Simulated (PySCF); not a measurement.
Spin-rotation constants: `P1=C(C)C(C#N)=CP=C1`, C$_{6}$H$_{5}$NP$_{2}$

Molfile (atoms numbered from 1):
```
C6H5NP2
     RDKit          3D

 14 14  0  0  0  0  0  0  0  0999 V2000
   -1.5879   -1.2484    0.1730 C   0  0  0  0  0  0  0  0  0  0  0  0
   -0.2365   -0.5937    0.1448 C   0  0  0  0  0  0  0  0  0  0  0  0
    1.1082   -1.6045    0.6142 P   0  0  0  0  0  0  0  0  0  0  0  0
    2.4761   -0.5586    0.4794 C   0  0  0  0  0  0  0  0  0  0  0  0
    2.6321    1.0976    0.0049 P   0  0  0  0  0  0  0  0  0  0  0  0
    0.9930    1.5362   -0.3371 C   0  0  0  0  0  0  0  0  0  0  0  0
   -0.1481    0.7442   -0.2437 C   0  0  0  0  0  0  0  0  0  0  0  0
   -1.3609    1.3972   -0.5931 C   0  0  0  0  0  0  0  0  0  0  0  0
   -2.3275    1.9424   -0.8806 N   0  0  0  0  0  0  0  0  0  0  0  0
   -1.4972   -2.2966    0.4545 H   0  0  0  0  0  0  0  0  0  0  0  0
   -2.2435   -0.7510    0.8890 H   0  0  0  0  0  0  0  0  0  0  0  0
   -2.0693   -1.1877   -0.8035 H   0  0  0  0  0  0  0  0  0  0  0  0
    3.4165   -1.0370    0.7417 H   0  0  0  0  0  0  0  0  0  0  0  0
    0.8444    2.5595   -0.6656 H   0  0  0  0  0  0  0  0  0  0  0  0
  1  2  1  0
  2  3  2  0
  3  4  1  0
  4  5  2  0
  5  6  1  0
  6  7  2  0
  7  8  1  0
  8  9  3  0
  7  2  1  0
  1 10  1  0
  1 11  1  0
  1 12  1  0
  4 13  1  0
  6 14  1  0
M  END
```

The calculation used GIAO B3LYP/pcSseg-1 magnetisability, rotational g tensor and spin-rotation constants, non-relativistic, gas phase (PySCF 2.14.0). Geometry: GFN2-xTB.

Problem. Give the nuclear spin-rotation constants along the inertial axes (H = +C I·J) beside the isotropic shieldings.

Solution. Rotational constants 1.8070, 1.0778, 0.6779 GHz. A star marks the isotopologue with that one atom substituted, in its own axes.
| atom | isotope | Caa (kHz) | Cbb (kHz) | Ccc (kHz) | mean (kHz) | σ (ppm) |
| --- | --- | --- | --- | --- | --- | --- |
| P3 | 31P | 5.481 | 2.841 | 0.817 | 3.046 | 31.9 |
| P5 | 31P | 5.341 | 2.929 | 0.726 | 2.999 | 49.5 |
| N9 | 14N | 0.128 | 0.231 | 0.154 | 0.171 | -61.4 |
| H10 | 1H | -0.161 | 0.035 | -0.078 | -0.068 | 28.7 |
| H11 | 1H | -0.100 | -0.113 | -0.008 | -0.073 | 28.6 |
| H12 | 1H | -0.083 | -0.111 | -0.015 | -0.070 | 28.5 |
| H13 | 1H | 0.289 | -0.093 | -0.076 | 0.040 | 21.0 |
| H14 | 1H | -0.111 | 0.114 | -0.072 | -0.023 | 22.2 |
| C1 | 13C* | 0.289 | 0.178 | 0.119 | 0.195 | 151.6 |
| C2 | 13C* | 0.940 | 0.645 | 0.061 | 0.548 | -2.5 |
| C4 | 13C* | 1.385 | 0.461 | 0.067 | 0.638 | -21.1 |
| C6 | 13C* | 0.727 | 0.672 | 0.080 | 0.493 | 11.5 |
| C7 | 13C* | 0.872 | 0.349 | 0.084 | 0.435 | 58.0 |
| C8 | 13C* | 0.050 | 0.452 | 0.322 | 0.275 | 59.2 |

For the geometry as given, no vibrational averaging.

Cost: the PySCF run behind this (14 atoms in its input) took 72 s (wall time) on one thread of Arm Neoverse N1, with a peak memory of 0.95 GiB. The host was shared with other jobs.
